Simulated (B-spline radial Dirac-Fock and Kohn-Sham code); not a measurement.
Z = 84 (polonium), transition energy 494 keV. The computed values come from a B-spline atomic structure program: a Dirac-Hartree-Slater potential of the neutral atom with a Latter tail (no hole, which puts coefficients of high multipoles low close above an edge), finite nucleus with surface currents. Subshells that would emit electrons below 1 keV are left out.

Problem. A pure transition shows α(K) = 0.665, L1/L2 = 4.85 and L1/L3 = 6.32. What is its multipolarity?
A. M3
B. E1
C. E3
D. M4
E. E2
F. M2
G. M1
H. E4

Solution. A. For comparison, α(K), L1/L2, L1/L3 are E1 0.00870, 6.81, 10.0; E2 0.0228, 1.06, 3.01; E3 0.0569, 0.458, 1.88; E4 0.138, 0.303, 1.46; M1 0.108, 9.52, 153; M2 0.296, 6.81, 26.1; M4 1.47, 3.71, 2.69.
